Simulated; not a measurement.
Born–Oppenheimer molecular dynamics of BrClH4Sn (7 atoms, charge 0, multiplicity 1). It starts at the highest image of a converged band, a first-order saddle point between two minima.

Method: RKS PBE0/def2-SVP.

```json
{"ensemble": "NVE (velocity Verlet)", "time step": "0.5 fs", "steps asked": "200", "starting velocities drawn for": "300 K", "seed": "11960"}
```

Frames 5 fs apart, positions in Å, forces in eV/Å.

Velocities at 15 fs (Å/ps):

```
Sn 0.88 -0.12 1.28
Cl -0.84 -0.02 -4.87
H -4.56 -5.02 -22.16
H -11.12 17.42 -3.36
H 2.76 -0.28 2.50
Br -0.62 0.01 0.30
H -11.92 1.32 18.97
```

```xyz
7
Properties=species:S:1:pos:R:3:forces:R:3 time_fs=15 energy_less_start_eV=0.054 T=216
Sn -0.213 0.000 -0.125 1.42 -0.59 0.93
Cl 0.009 -0.002 2.513 0.38 0.07 -0.33
H 1.533 0.049 -0.016 -0.35 -0.13 -0.27
H -0.722 1.465 -0.684 -0.29 0.72 -0.40
H -0.819 -1.487 -0.659 0.14 -0.07 -0.19
Br -2.770 -0.001 1.149 -1.31 0.09 0.03
H -1.585 0.096 2.172 0.00 -0.09 0.23
7
Properties=species:S:1:pos:R:3:forces:R:3 time_fs=20 energy_less_start_eV=0.016 T=275
Sn -0.208 -0.001 -0.118 0.13 0.80 0.19
Cl 0.007 -0.002 2.488 0.42 0.07 -0.25
H 1.493 0.013 -0.152 0.32 -0.01 -0.08
H -0.785 1.566 -0.721 0.31 -0.83 0.21
H -0.793 -1.497 -0.669 0.04 -0.01 -0.14
Br -2.775 -0.001 1.151 -1.08 0.09 0.43
H -1.649 0.090 2.271 -0.14 -0.12 -0.36
7
Properties=species:S:1:pos:R:3:forces:R:3 time_fs=25 energy_less_start_eV=-0.050 T=378
Sn -0.202 0.000 -0.111 0.63 0.16 0.09
Cl 0.007 -0.001 2.461 0.61 0.04 -0.37
H 1.507 -0.026 -0.308 0.10 0.06 0.09
H -0.791 1.513 -0.722 0.15 -0.38 0.14
H -0.756 -1.507 -0.711 -0.03 0.15 0.04
Br -2.783 0.000 1.154 -1.30 0.04 0.46
H -1.745 0.058 2.294 -0.16 -0.06 -0.45
7
Properties=species:S:1:pos:R:3:forces:R:3 time_fs=30 energy_less_start_eV=-0.013 T=321
Sn -0.194 0.001 -0.103 2.04 -1.21 0.41
Cl 0.011 0.000 2.431 0.83 0.01 -0.56
H 1.540 -0.051 -0.442 -0.42 0.11 0.28
H -0.775 1.399 -0.702 -0.47 1.10 -0.36
H -0.728 -1.488 -0.745 -0.15 0.01 0.13
Br -2.796 0.000 1.158 -2.38 -0.02 -0.59
H -1.861 0.012 2.240 0.55 0.00 0.69
7
Properties=species:S:1:pos:R:3:forces:R:3 time_fs=35 energy_less_start_eV=-0.124 T=492
Sn -0.183 0.000 -0.094 0.89 0.30 -0.36
Cl 0.021 0.001 2.397 0.84 -0.01 -0.34
H 1.496 -0.051 -0.512 0.06 0.14 0.28
H -0.837 1.470 -0.736 0.16 -0.28 0.24
H -0.736 -1.467 -0.750 -0.22 -0.13 0.12
Br -2.815 0.001 1.161 -1.67 -0.04 0.21
H -1.882 -0.036 2.298 -0.06 0.02 -0.15
7
Properties=species:S:1:pos:R:3:forces:R:3 time_fs=40 energy_less_start_eV=-0.152 T=536
Sn -0.170 -0.001 -0.087 -0.04 0.60 -0.73
Cl 0.036 0.001 2.362 0.79 -0.02 -0.06
H 1.467 -0.019 -0.520 0.52 0.08 0.12
H -0.872 1.503 -0.726 0.40 -0.72 0.41
H -0.791 -1.468 -0.724 -0.04 0.08 0.19
Br -2.839 0.001 1.164 -1.21 -0.08 0.77
H -1.905 -0.079 2.334 -0.43 0.07 -0.70
7
Properties=species:S:1:pos:R:3:forces:R:3 time_fs=45 energy_less_start_eV=-0.258 T=699
Sn -0.157 -0.001 -0.080 1.33 -0.70 -0.38
Cl 0.057 0.002 2.326 0.72 -0.02 0.12
H 1.535 0.030 -0.495 -0.20 -0.06 0.13
H -0.832 1.403 -0.635 -0.30 0.71 -0.21
H -0.856 -1.455 -0.656 0.14 0.07 0.11
Br -2.868 0.001 1.169 -2.37 0.08 -0.70
H -1.996 -0.110 2.256 0.67 -0.07 0.92
7
Properties=species:S:1:pos:R:3:forces:R:3 time_fs=50 energy_less_start_eV=-0.345 T=834
Sn -0.141 -0.001 -0.074 1.27 -0.04 -0.59
Cl 0.083 0.003 2.291 0.58 -0.04 0.65
H 1.568 0.066 -0.442 -0.36 -0.13 0.00
H -0.843 1.433 -0.577 -0.13 0.38 -0.16
H -0.891 -1.432 -0.566 0.11 -0.20 -0.11
Br -2.902 0.002 1.173 -1.20 -0.07 0.65
H -1.989 -0.150 2.310 -0.28 0.09 -0.44
7
Properties=species:S:1:pos:R:3:forces:R:3 time_fs=55 energy_less_start_eV=-0.344 T=832
Sn -0.123 -0.002 -0.070 -0.12 1.05 -1.01
Cl 0.112 0.003 2.260 0.45 -0.03 1.09
H 1.536 0.074 -0.393 0.36 -0.09 -0.29
H -0.877 1.540 -0.555 0.46 -0.88 0.15
H -0.897 -1.448 -0.498 0.14 -0.06 -0.18
Br -2.941 0.002 1.179 -0.99 -0.08 0.69
H -2.019 -0.173 2.302 -0.30 0.10 -0.45
7
Properties=species:S:1:pos:R:3:forces:R:3 time_fs=60 energy_less_start_eV=-0.418 T=947
Sn -0.105 -0.001 -0.068 0.43 0.02 -1.04
Cl 0.145 0.003 2.236 0.34 -0.02 1.35
H 1.567 0.059 -0.407 0.13 -0.10 -0.29
H -0.823 1.479 -0.509 -0.01 -0.07 -0.13
H -0.871 -1.478 -0.470 0.19 0.16 -0.14
Br -2.983 0.002 1.186 -1.85 0.14 -0.65
H -2.084 -0.180 2.231 0.78 -0.12 0.91
7
Properties=species:S:1:pos:R:3:forces:R:3 time_fs=65 energy_less_start_eV=-0.442 T=984
Sn -0.085 0.000 -0.067 1.51 -0.84 -1.15
Cl 0.180 0.003 2.222 0.27 -0.03 1.54
H 1.622 0.019 -0.486 -0.49 -0.05 -0.05
H -0.775 1.415 -0.495 -0.51 0.94 -0.38
H -0.804 -1.479 -0.476 -0.01 -0.04 -0.13
Br -3.030 0.002 1.192 -0.14 -0.17 0.99
H -2.039 -0.200 2.283 -0.63 0.19 -0.81
7
Properties=species:S:1:pos:R:3:forces:R:3 time_fs=70 energy_less_start_eV=-0.558 T=1163
Sn -0.064 -0.001 -0.070 0.41 0.63 -1.60
Cl 0.217 0.003 2.218 0.19 0.00 1.33
H 1.583 -0.031 -0.582 -0.05 0.08 -0.03
H -0.815 1.508 -0.553 0.26 -0.63 0.16
H -0.740 -1.486 -0.512 -0.21 -0.08 -0.05
Br -3.078 0.002 1.200 -0.86 0.01 -0.07
H -2.093 -0.185 2.206 0.25 -0.01 0.26
```

Of the whole run (100 fs, mean temperature of the second half 1154 K): The conserved energy stayed within 0.091 meV per atom of its start (net change 0.033 meV per atom), so the integration is sound. The kinetic energy rose, since the run started high on the potential surface and went downhill. It ends in pieces (BrH + ClH3Sn), so much of that is their flight and rotation, not heat. A run of 0.1 ps of so small a system gives no equilibrium averages. The orbitals stay closed-shell, which can raise the energy where a bond breaks towards radicals; this wasn't checked here.

The run took 9.5 min on 2 threads of Arm Neoverse V1 (shared host), peak memory 0.23 GiB.
